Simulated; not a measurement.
Molecular dynamics of CH5F3SSi

Input file:

```yaml
crystal:
  periodic: [false, false, false]
  atoms:
    - { symbol: Si, position_ang: [-0.5797, -0.1276, -0.8423] }
    - { symbol: C, position_ang: [0.6995, -0.7492, 0.8075] }
    - { symbol: F, position_ang: [-1.6734, 0.4071, -1.8876] }
    - { symbol: F, position_ang: [0.7019, 0.1636, -1.749] }
    - { symbol: F, position_ang: [-1.191, -1.6015, -0.7728] }
    - { symbol: H, position_ang: [0.1671, 0.53, 0.9577] }
    - { symbol: S, position_ang: [-0.9493, 1.8937, 0.621] }
    - { symbol: H, position_ang: [0.1219, -1.3891, 1.4671] }
    - { symbol: H, position_ang: [1.5468, -0.3499, 1.3751] }
    - { symbol: H, position_ang: [1.2025, -1.3786, 0.0724] }
    - { symbol: H, position_ang: [-0.0463, 2.6015, -0.0491] }
magnetization:
  spin_polarized: true
basis:
  gaussian: { orbitals: STO-3G }
hamiltonian:
  xc: b3lyp
  dispersion: d4
md:
  timestep: 0.5
  n_steps: 150
  ensemble: nve
  temperature: 300.0
  initial_velocities: maxwell_boltzmann
  seed: 326267
```

Launched with:

```bash
$ dft run input.yaml --threads 1 --pin off --max-ram 2048MiB --backend cpu --events-out ev --progress --plain --runs-dir out
```

It starts from a rough guess of a transition structure, not a stationary point.

Output, in part (step lines, the closing report, with atoms numbered from 0):

```
md step     0: t =     0.00 fs  T =   300.0 K  F+E_penalty+E_count = -27637.27652004 eV  E_kin = 0.349002 eV  conserved = -27636.92751805 eV  (26 SCF iters)
[... lines left out ...]
Total energy: -27639.25287099 eV, -1015.7238084506 hartree
Atom 0 at    -0.344013    -0.644490    -1.110174 Å, force     0.547877     5.095007     0.115060 eV/Å
Atom 1 at     0.670683    -0.443644     0.505105 Å, force     0.040422    -1.249735     0.537186 eV/Å
Atom 2 at    -1.475245     0.746875    -1.213235 Å, force     2.314193    -3.294869    -0.191719 eV/Å
Atom 3 at     0.861413    -0.227111    -2.249771 Å, force    -1.790465    -1.140022     0.636370 eV/Å
Atom 4 at    -1.347712    -1.898475    -1.055264 Å, force    -0.257641    -1.051956    -0.537574 eV/Å
Atom 5 at    -2.007010     3.449661     0.786839 Å, force     1.318585    -2.024372     0.334073 eV/Å
Atom 6 at    -1.185648     2.267165     0.999920 Å, force    -0.889036     2.732516     0.111834 eV/Å
Atom 7 at    -0.057299    -0.084415     1.248165 Å, force     0.541089     0.487245     0.114074 eV/Å
Atom 8 at     1.472143     0.259441     0.302491 Å, force    -0.246011     1.187866    -0.049942 eV/Å
Atom 9 at     1.274688    -1.231321     1.027605 Å, force    -1.164781    -0.372083    -0.935416 eV/Å
Atom 10 at    -0.184247     3.060342     1.525042 Å, force    -0.414232    -0.369597    -0.133944 eV/Å
Dipole moment:     0.092007    -0.012126     0.073988 e Å
```

The steps, from the saved trajectory:

```tsv
time (fs)	T (K)	potential energy less start (eV)	conserved less start (meV/atom)
0	300	0.000	0.00
2.5	330	-0.035	-0.02
5	358	-0.067	0.00
7.5	418	-0.137	-0.02
10	459	-0.185	-0.06
12.5	506	-0.239	0.04
15	707	-0.475	-0.11
17.5	791	-0.571	0.06
20	1099	-0.930	-0.12
22.5	1225	-1.076	-0.05
25	1239	-1.094	-0.13
27.5	1099	-0.930	-0.02
30	1054	-0.878	-0.01
32.5	1197	-1.045	-0.11
35	1263	-1.120	0.03
37.5	1451	-1.340	-0.11
40	1553	-1.458	-0.02
42.5	1724	-1.658	-0.09
45	1747	-1.684	-0.10
47.5	1664	-1.587	-0.02
50	1660	-1.582	-0.06
52.5	1694	-1.621	0.06
55	2030	-2.014	-0.15
57.5	2162	-2.166	0.00
60	2297	-2.325	-0.22
62.5	2076	-2.066	-0.01
65	1937	-1.905	0.00
67.5	1952	-1.923	-0.11
70	1933	-1.901	-0.03
72.5	1966	-1.939	-0.08
75	1999	-1.976	0.06
```

All steps were run. The conserved energy stayed within 0.23 meV per atom of its start (net change 0.062 meV per atom), so the integration is sound. The kinetic energy rose, since the run started high on the potential surface and went downhill. It ends in pieces (CH3F3Si + H2S), so much of that is their flight and rotation, not heat. A run of 0.075 ps of so small a system gives no equilibrium averages. The orbitals were unrestricted but ended closed-shell. Limits of this set-up: minimal basis.

The planned step would form Si1–S7, C2–H6 and break Si1–C2, H6–S7. These pairs go: Si1–S7 2.52 → 3.69 Å, C2–H6 1.39 → 4.73 Å, Si1–C2 2.18 → 1.92 Å, H6–S7 1.79 → 1.46 Å. In the last frame they stand as before the step (other bonds may differ from the relaxed reactants and products). It ends as CH3F3Si + H2S. Pairs count as bonded within 1.25 times the sum of covalent radii (0.12 Å more for H–H).

Last frame:

```xyz
11
Properties=species:S:1:pos:R:3
Si -0.344 -0.644 -1.110
C 0.671 -0.444 0.505
F -1.475 0.747 -1.213
F 0.861 -0.227 -2.250
F -1.348 -1.899 -1.055
H -2.007 3.450 0.787
S -1.186 2.267 1.000
H -0.057 -0.084 1.248
H 1.472 0.259 0.302
H 1.275 -1.231 1.028
H -0.184 3.060 1.525
```

The run took 10 min on 1 thread of Arm Neoverse V2, on a shared host, peak memory 0.17 GiB.
